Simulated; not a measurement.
HB, SMILES `[BH]` (charge 0, multiplicity 1).

Z-matrix (Å, degrees):
```
B
H 1 1.2331
```
Charge 0, spin multiplicity 1.

Problem. Give the natural occupations of the active orbitals, the CASSCF energy and the corrected energy for frozen-core SC-NEVPT2@CASSCF(2e,2o)/cc-pVTZ // B3LYP-D3(BJ)/def2-TZVP. The active space holds the σ lone pair on boron and only one of the two degenerate empty π orbitals, so the reference lacks the molecule's cylindrical symmetry.

Solution. 
```yaml
natural_occupations: 1.90, 0.10
CASSCF energy: -25.1526 Ha
corrected_energy: -25.2064 Ha
```
